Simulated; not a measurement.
A set of 12 reactions (group exchange), with CCSD(T)/CBS values in kJ/mol:

```
                                                                        reaction     ΔE
                       `N=C(S)[SiH2]O` + `COCC=O` → `N=C([SiH3])S` + `COC(O)C=O`  142.4
       `O/C([SiH3])=C\Cl` + `C[SiH2]C(O)O` → `OC(O)[SiH2][SiH3]` + `C/C(O)=C/Cl`   18.4
                  `C[CH](C)[AlH][OH]` + `ClBBr` → `CB(Cl)Br` + `C[CH2][AlH][OH]`  -62.5
                                   `CC(C)CCl` + `COBBr` → `COB(Br)C(C)C` + `CCl`  -18.8
          `[CH3][In]([F])[GeH3]` + `C=CF` → `[CH3][In]([F])[F]` + `C=[CH][GeH3]`  -68.1
                 `B[SiH2][SiH2]O` + `CB[SiH3]` → `B[SiH2]B(C)[SiH3]` + `O[SiH3]`    4.3
        `O[Si@H](Cl)[Si@H](F)Cl` + `C[SiH3]` → `C[SiH2][SiH](O)Cl` + `F[SiH2]Cl`  -11.9
                                  `C[B](Cl)[GeH3]` + CH₄ → `C[B](C)[GeH3]` + HCl   98.6
                          `C[SiH](C)OP` + `CC(C)Br` → `CC(C)(C)Br` + `C[SiH2]OP`   36.9
               `[NH2][W](=[O])(=[O])[F]` + CH₄ → `[CH3][W](=[O])(=[O])[F]` + NH₃   85.2
`BO[SiH2]S[SiH3]` + `O[SiH]([SiH3])Cl` → `B[Si](O)([SiH3])Cl` + `O[SiH2]S[SiH3]`  167.5
                           `N[SiH](O)[SnH3]` + `C=O` → `O=C[SiH](O)[SnH3]` + NH₃   80.0
```

Gas-phase electronic energies from the program, PBE0-D4/def2-TZVP geometries. CCSD(T)/CBS adds triple-zeta CCSD(T) − MP2 to the extrapolated MP2 energy (def2 sets, frozen cores). This one scheme is used for every species. Double bonds are as drawn, so ΔE can hold a change between cis and trans. Functionals use def2-TZVPP. B3LYP here is the variant with VWN-RPA as its local correlation; programs differ in this. Elements past krypton have def2 core potentials. For Br, Ge, In, Sn, W outer-core shells are correlated without core-valence functions, which leaves a few kJ/mol of doubt a bond. Scalar relativity is left out up to krypton. Each species was taken in one conformer, which may not be the lowest. Close contacts that the SMILES don't draw, and that count in the energies: Cl···B 2.33 Å in `B[Si](O)([SiH3])Cl`.

Give the mean, mean absolute and largest difference (level minus CCSD(T)/CBS, kJ/mol) for: r2SCAN-D4, ωB97M-V, B2PLYP, PBE, r2SCAN, B3LYP, HF/def2-TZVPP, SCS-MP2/def2-TZVPP, CCSD/def2-TZVPP, HF/def2-QZVPP, SCS-MP2/def2-QZVPP, HF/CBS(def2), MP2/CBS(def2), CCSD/CBS(def2). (Best estimate.)

Computed: 
```json
{"level": "r2SCAN-D4", "mean": "0.5", "mean absolute": "5.9", "largest": "15.1"}
{"level": "ωB97M-V", "mean": "1.7", "mean absolute": "3.0", "largest": "12.1"}
{"level": "B2PLYP", "mean": "3.2", "mean absolute": "3.4", "largest": "7.4"}
{"level": "PBE", "mean": "-1.2", "mean absolute": "10.2", "largest": "-28.8"}
{"level": "r2SCAN", "mean": "0.9", "mean absolute": "6.1", "largest": "15.5"}
{"level": "B3LYP", "mean": "4.1", "mean absolute": "5.6", "largest": "17.9"}
{"level": "HF/def2-TZVPP", "mean": "8.1", "mean absolute": "8.5", "largest": "43.4"}
{"level": "SCS-MP2/def2-TZVPP", "mean": "2.3", "mean absolute": "3.7", "largest": "9.7"}
{"level": "CCSD/def2-TZVPP", "mean": "1.2", "mean absolute": "2.3", "largest": "7.1"}
{"level": "HF/def2-QZVPP", "mean": "8.1", "mean absolute": "8.3", "largest": "45.3"}
{"level": "SCS-MP2/def2-QZVPP", "mean": "2.2", "mean absolute": "4.0", "largest": "10.4"}
{"level": "HF/CBS(def2)", "mean": "8.1", "mean absolute": "8.3", "largest": "45.5"}
{"level": "MP2/CBS(def2)", "mean": "1.1", "mean absolute": "3.5", "largest": "8.6"}
{"level": "CCSD/CBS(def2)", "mean": "1.1", "mean absolute": "1.7", "largest": "6.8"}
```

The largest T1 diagnostic in the set is 0.023, for `[CH3][W](=[O])(=[O])[F]` (customary mark 0.02).

CCSD(T)/CBS is a level of theory with its own doubt, and the functionals carry their triple-zeta basis error, so these figures describe this set and don't rank the functionals.

Wall times of runs on species here (2 to 17 atoms): PBE0-D4/def2-TZVPP single point (46 runs), 0.2 to 15 s each on 2 to 4 threads, plus one NVIDIA H100 GPU for 2 of the runs; B97M-V/def2-TZVPP single point (32 runs), 0.7 to 18 s each on 2 to 4 threads, plus one NVIDIA H100 GPU for 2 of the runs; CCSD(T)/def2-QZVPP single point (7 runs), 0.95 to 28 s each on 2 threads, plus one NVIDIA H100 GPU for 2 of the runs; MP2/def2-QZVPP single point (38 runs), 4.3 to 98 s each on 2 to 4 threads, plus one NVIDIA H100 GPU for 2 of the runs; PBE0-D4/def2-TZVP relaxation (46 runs), 0.65 s to 2.4 min each on 2 to 4 threads, plus one NVIDIA H100 GPU for 2 of the runs; PBE0-D4/def2-TZVP vibrational analysis (31 runs), 1.5 s to 5 min each on 2 to 4 threads, plus one NVIDIA H100 GPU for one of the runs. They ran on various AMD EPYC, Arm Neoverse and Intel Xeon processors (where recorded). Some hosts and some GPUs were shared, so the times are rough. The program was a development build.
